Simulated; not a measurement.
Consider the redistribution: `[SH][Mg][SH]` + `C[N](C)[Ge][F]` → `C[N](C)[Mg][SH]` + `[F][Ge][SH]`.

Computed with an electronic-structure code on PBE0-D4/def2-TZVP structures; ΔE is electronic, products minus reactants. CCSD(T)/CBS adds triple-zeta CCSD(T) − MP2 to the extrapolated MP2 energy (def2 sets, frozen cores). Functionals use def2-TZVPP. B3LYP here is the variant with VWN-RPA as its local correlation; programs differ in this. HSE06 is defined as in plane-wave codes. For Ge, Mg outer-core shells are correlated without core-valence functions, which leaves a few kJ/mol of doubt a bond. Scalar relativity is left out up to krypton. Each species was taken in one conformer, which may not be the lowest.

| level | ΔE (kJ/mol) | difference from CCSD(T)/CBS |
| --- | --- | --- |
| LDA (SPW92) | 80.8 | 0.8 |
| PBE-D4 | 72.7 | -7.3 |
| revPBE-D4 | 71.6 | -8.4 |
| BLYP-D4 | 71.0 | -9.0 |
| r2SCAN-D4 | 79.6 | -0.4 |
| PBE0-D4 | 77.6 | -2.4 |
| B3LYP-D4 | 75.3 | -4.7 |
| r2SCANh-D4 | 80.3 | 0.3 |
| r2SCAN0-D4 | 81.4 | 1.4 |
| HSE06-D4 | 77.4 | -2.6 |
| BHLYP-D4 | 80.6 | 0.6 |
| CAM-B3LYP-D4 | 80.2 | 0.2 |
| ωB97X-V | 81.5 | 1.5 |
| ωB97M-V | 78.8 | -1.2 |
| B2PLYP | 77.7 | -2.3 |
| PBE-QIDH | 82.6 | 2.6 |
| revPBE | 66.9 | -13.1 |
| BLYP | 66.7 | -13.3 |
| r2SCAN | 79.2 | -0.8 |
| PBE0 | 75.9 | -4.1 |
| r2SCANh | 79.9 | -0.1 |
| r2SCAN0 | 80.9 | 0.9 |
| HSE06 | 75.8 | -4.2 |
| BHLYP | 78.2 | -1.8 |
| CAM-B3LYP | 78.3 | -1.7 |
| LC-ωPBE | 81.6 | 1.6 |
| RPA@PBE/def2-TZVPP | 76.5 | -3.5 |
| HF/def2-SVP | 85.4 | 5.4 |
| CCSD/def2-SVP | 84.8 | 4.8 |
| CCSD(T)/def2-SVP | 85.4 | 5.4 |
| HF/def2-TZVPP | 82.8 | 2.8 |
| MP2/def2-TZVPP | 84.3 | 4.3 |
| SCS-MP2/def2-TZVPP | 81.9 | 1.9 |
| CCSD/def2-TZVPP | 81.6 | 1.6 |
| HF/def2-QZVPP | 81.4 | 1.4 |
| MP2/def2-QZVPP | 82.8 | 2.8 |
| SCS-MP2/def2-QZVPP | 80.4 | 0.4 |
| HF/CBS(def2) | 81.2 | 1.2 |
| MP2/CBS(def2) | 82.4 | 2.4 |
| CCSD/CBS(def2) | 79.7 | -0.3 |
| CCSD(T)/CBS | 80.0 | 0 |

Largest T1 diagnostic among the species: 0.015.

From BLYP to BHLYP (50 % exact exchange), in def2-TZVPP and without D4, ΔE moves by +11.4 kJ/mol. At CCSD(T), def2-SVP lies +5.4 kJ/mol from the extrapolated value and def2-TZVPP +1.9 kJ/mol. The D4 term adds +3.3 kJ/mol with B3LYP and +1.7 kJ/mol with PBE0; it sums over pairs of atoms, weighted by their polarisabilities, and B3LYP, whose exchange is more repulsive, gets the larger term.

CCSD(T)/CBS has its own doubt, a few kJ/mol and more with outer-core shells, so smaller differences from it don't rank the levels.

Wall times of runs on species here (4 to 12 atoms): LC-wPBE/def2-TZVPP single point (2 runs), 0.95 to 1.1 s each; BHLYP-D4/def2-TZVPP single point (4 runs), 1.1 to 3.1 s each; r2SCAN0-D4/def2-TZVPP single point (4 runs), 2.1 to 4.4 s each; CCSD(T)/def2-SVP single point (4 runs), 0.65 to 7 s each; PBE0-D4/def2-TZVP relaxation (4 runs), 9 to 20 s each; CCSD(T)/def2-QZVPP single point (2 runs), 1.9 to 2.1 min each. They ran on 4 threads of Arm Neoverse V1 or Intel Xeon 6975P-C (where recorded). Some hosts were shared with other jobs. The program was a development build.
